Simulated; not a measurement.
Consider the ligand exchange at the Si–C bond: `F[SiH](F)C(F)(F)F` + HCl → `F[SiH](F)Cl` + `FC(F)F`.

Calculated with an electronic-structure code (gas phase, PBE0-D4/def2-TZVP geometries, no zero-point term in ΔE). CBS: MP2 limit from def2 TZ/QZ plus the TZ coupled-cluster correction, frozen cores. This one scheme is used for every species. Functionals use def2-TZVPP. B3LYP here is the variant with VWN-RPA as its local correlation; programs differ in this.

```
             level  ΔE (kJ/mol)  difference from CCSD(T)/CBS
       LDA (SPW92)       -137.4                         10.2
            PBE-D4       -137.6                         10.0
         revPBE-D4       -135.4                         12.2
           BLYP-D4       -133.9                         13.7
         r2SCAN-D4       -146.4                          1.2
            B97M-V       -152.6                         -5.0
           PBE0-D4       -146.6                          1.0
          B3LYP-D4       -142.0                          5.6
        r2SCANh-D4       -149.0                         -1.4
        r2SCAN0-D4       -152.7                         -5.1
          BHLYP-D4       -152.1                         -4.5
      CAM-B3LYP-D4       -143.0                          4.6
           ωB97X-V       -143.9                          3.7
           ωB97M-V       -144.8                          2.8
            B2PLYP       -149.0                         -1.4
          PBE-QIDH       -155.2                         -7.6
               PBE       -139.8                          7.8
            revPBE       -140.7                          6.9
              BLYP       -138.3                          9.3
            r2SCAN       -147.2                          0.4
              PBE0       -148.6                         -1.0
             B3LYP       -145.3                          2.3
           r2SCANh       -149.9                         -2.3
           r2SCAN0       -153.6                         -6.0
           LC-ωPBE       -145.8                          1.8
RPA@PBE/def2-TZVPP       -139.9                          7.7
       HF/def2-SVP       -162.1                        -14.5
      MP2/def2-SVP       -150.8                         -3.2
     CCSD/def2-SVP       -147.0                          0.6
     HF/def2-TZVPP       -164.2                        -16.6
    MP2/def2-TZVPP       -154.7                         -7.1
SCS-MP2/def2-TZVPP       -152.2                         -4.6
   CCSD/def2-TZVPP       -148.8                         -1.2
CCSD(T)/def2-TZVPP       -147.0                          0.6
     HF/def2-QZVPP       -164.5                        -16.9
    MP2/def2-QZVPP       -155.2                         -7.6
SCS-MP2/def2-QZVPP       -152.8                         -5.2
      HF/CBS(def2)       -164.6                        -17.0
     MP2/CBS(def2)       -155.3                         -7.7
    CCSD/CBS(def2)       -149.4                         -1.8
       CCSD(T)/CBS       -147.6                            0
```

Largest T1 diagnostic among the species: 0.013.

From BLYP to BHLYP (50 % exact exchange), in def2-TZVPP and without D4, ΔE moves by −15.9 kJ/mol. Leaving LDA and LC-ωPBE aside and taking each functional with its dispersion term where it has one, the values spread over 21.3 kJ/mol, from PBE-QIDH to BLYP-D4.

CCSD(T)/CBS has its own doubt, a few kJ/mol and more with outer-core shells, so smaller differences from it don't rank the levels.

Wall times of runs on species here (2 to 8 atoms): CCSD(T)/def2-SVP single point (4 runs), 0.1 to 9 s each on 2 to 4 threads; LC-wPBE/def2-TZVPP single point (2 runs), 0.7 to 2.2 s each on 4 threads; B3LYP-D4/def2-TZVPP single point (4 runs), 0.25 to 4.8 s each on 2 to 4 threads; r2SCAN0-D4/def2-TZVPP single point (4 runs), 0.55 to 7 s each on 2 to 4 threads; CCSD(T)/def2-TZVPP single point (4 runs), 0.25 s to 4.8 min each on 2 to 4 threads; PBE0-D4/def2-TZVP vibrational analysis (4 runs), 1.5 s to 2.2 min each on 2 to 4 threads. The processor was Arm Neoverse V2 (where recorded). Some hosts were shared, so the times are rough. The program was a development build.
